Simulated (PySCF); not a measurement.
Bond curve of RaSi

Set-up: basis Ra cc-pVTZ-X2C, Si cc-pVTZ-DK; spin-free X2C with a Gaussian nucleus; PySCF 2.14. Energies in eV from Ra + Si in their ground configurations at the same level. State: Ms = 1 determinant of mixed spin (⟨S²⟩ near 2.6), unpaired electrons π ↑↑.

All columns are PBE0. A positive dipole means Ra(−)Si(+).

```csv
R (Å),E (eV),μ (D),Mulliken charge on Ra (basis-dependent),HOMO (eV),LUMO (eV),Mayer bond order,⟨S²⟩
2.713,-1.117,-3.91,0.37,-3.65,-1.90,1.50,2.57
2.840,-1.419,-4.41,0.41,-3.73,-1.93,1.41,2.57
2.966,-1.583,-4.86,0.43,-3.81,-1.97,1.32,2.58
3.060,-1.640,-5.18,0.44,-3.87,-2.02,1.27,2.59
3.155,-1.655,-5.49,0.44,-3.93,-2.06,1.23,2.60
3.250,-1.637,-5.79,0.43,-3.99,-2.11,1.18,2.61
3.376,-1.579,-6.17,0.43,-4.06,-2.17,1.13,2.61
3.534,-1.468,-6.62,0.42,-4.15,-2.25,1.08,2.61
3.723,-1.307,-7.09,0.41,-4.23,-2.34,1.01,2.60
3.975,-1.079,-7.54,0.39,-4.17,-2.45,0.93,2.56
```

A fit through these points gives, at Re = 3.146 Å, μ = -5.46 D and dμ/dR = -3.22 D/Å; the reduced mass is 24.9 u.

Problem. How strong is the fundamental in the double-harmonic approximation, I = 42.26·(dμ/dR)²/μred km/mol?

Solution. I = 42.26·(-3.22)²/24.9 = 17.6 km/mol at PBE0.

These are scalar-relativistic numbers at best; spin–orbit coupling would shift them, the dissociation energy most. The state is the lowest determinant that a PBE0 search found; another state may lie lower at other levels.
